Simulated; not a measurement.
A set of 12 reactions (group exchange), with CCSD(T)/CBS values in kJ/mol:

| reaction | ΔE |
| --- | --- |
| `C[SiH]([SiH3])[SiH3]` + `C=C=O` → `CC=C=O` + `[SiH3][SiH2][SiH3]` | 40.9 |
| `C[SiH2]CF` + `C[S][AlH][Cl]` → `FC[SiH2][AlH][Cl]` + `CSC` | 128.7 |
| `C[SiH](O)Cl` + `F/C=C\I` → `C[SiH](Cl)I` + `O/C=C\F` | 37.9 |
| `[Cl][GaH][Cl]` + `C[SiH3]` → `[SiH3][CH2][GaH][Cl]` + HCl | 108.7 |
| `CC#CC` + `[SnH4]` → `CC#[C][SnH3]` + CH₄ | -52.6 |
| `N[SiH]([AsH2])C=O` + `[GaH3]` → `[GaH2][AsH2]` + `N[SiH2]C=O` | -35.4 |
| `C=C(O)OC=S` + `C#N` → `C=C(O)C#N` + `OC=S` | -39.5 |
| `NC(=O)[SiH2]CCl` + `[BH2][AlH2]` → `[AlH2][BH]CCl` + `NC(=O)[SiH3]` | -15.8 |
| `N[SiH2]OC=O` + `C[S][GeH3]` → `N[SiH2][S][GeH3]` + `COC=O` | 55.2 |
| `[GeH3][SiH2][SiH2][SiH2][GeH3]` + `OF` → `F[SiH2][GeH3]` + `O[SiH2][SiH2][GeH3]` | -604.6 |
| `CO[CH2][AlH2]` + `F[SiH2][SiH]1C[SiH2]1` → `[AlH2][SiH2][SiH]1C[SiH2]1` + `COCF` | 118.3 |
| `CC(=O)CC(C)=O` + `C#C` → `C#CCC(C)=O` + `CC=O` | 13.5 |

Calculated with an electronic-structure code (gas phase, PBE0-D4/def2-TZVP geometries, no zero-point term in ΔE). CCSD(T)/CBS is the MP2 limit (def2-TZVPP, def2-QZVPP) plus CCSD(T) − MP2 in def2-TZVPP, frozen cores. This one scheme is used for every species. Double bonds are as drawn, so ΔE can hold a change between cis and trans. Functionals use def2-TZVPP. B3LYP here is the variant with VWN-RPA as its local correlation; programs differ in this. Elements past krypton have def2 core potentials. For As, Ga, Ge, I, Sn outer-core shells are correlated without core-valence functions, which leaves a few kJ/mol of doubt a bond. Scalar relativity is left out up to krypton. One conformer a species, not always the lowest. Close contacts that the SMILES don't draw, and that count in the energies: Al···F 2.02 Å in `FC[SiH2][AlH][Cl]`; Cl···B 2.18 Å in `[AlH2][BH]CCl`; H···Al 1.99 Å in `[AlH2][SiH2][SiH]1C[SiH2]1`.

(1) Give the mean, mean absolute and largest difference (level minus CCSD(T)/CBS, kJ/mol) for: PBE-D4, r2SCAN-D4, PBE0-D4, ωB97X-V, ωB97M-V, B2PLYP, PBE, r2SCAN, B3LYP, HF/def2-TZVPP, MP2/def2-TZVPP, SCS-MP2/def2-TZVPP, CCSD/def2-TZVPP, CCSD(T)/def2-TZVPP. (An estimate is asked.)

The largest T1 diagnostic in the set is 0.018, for `OC=S` (customary mark 0.02).

CCSD(T)/CBS is a level of theory with its own doubt, and the functionals carry their triple-zeta basis error, so these figures describe this set and don't rank the functionals.

Results:

(1) The program gave:
```tsv
level	mean	mean absolute	largest
PBE-D4	-0.3	15.4	65.4
r2SCAN-D4	0.9	7.3	21.6
PBE0-D4	-0.7	11.3	37.7
ωB97X-V	2.1	6.0	17.8
ωB97M-V	2.2	3.6	9.0
B2PLYP	1.4	4.7	12.0
PBE	-0.9	14.4	54.0
r2SCAN	0.5	6.9	18.0
B3LYP	1.9	6.1	15.8
HF/def2-TZVPP	2.6	17.9	-64.0
MP2/def2-TZVPP	-0.4	5.1	-20.5
SCS-MP2/def2-TZVPP	0.8	5.1	-16.0
CCSD/def2-TZVPP	1.3	2.7	5.0
CCSD(T)/def2-TZVPP	0.9	2.6	11.8
```

Wall-clock times of runs on species here (2 to 17 atoms): PBE-D4/def2-TZVPP single point (48 runs), 0.25 to 10 s each on 2 to 8 threads, plus one NVIDIA H100 GPU for 2 of the runs; r2SCAN-D4/def2-TZVPP single point (48 runs), 0.6 to 14 s each on 2 to 8 threads, plus one NVIDIA H100 GPU for 2 of the runs; B97M-V/def2-TZVPP single point (39 runs), 0.7 to 20 s each on 2 to 8 threads, plus one NVIDIA H100 GPU for one of the runs; CCSD(T)/def2-QZVPP single point (10 runs), 0.95 s to 3.7 min each on 2 threads, plus one NVIDIA H100 GPU for one of the runs; PBE0-D4/def2-TZVP relaxation (48 runs), 0.65 s to 3.9 min each on 2 to 8 threads, plus one NVIDIA H100 GPU for 2 of the runs; PBE0-D4/def2-TZVP vibrational analysis (38 runs), 1.5 s to 6.4 min each on 2 to 8 threads. They ran on various AMD EPYC, Arm Neoverse and Intel Xeon processors (where recorded). Some hosts and some GPUs were shared, and the program was a development build.
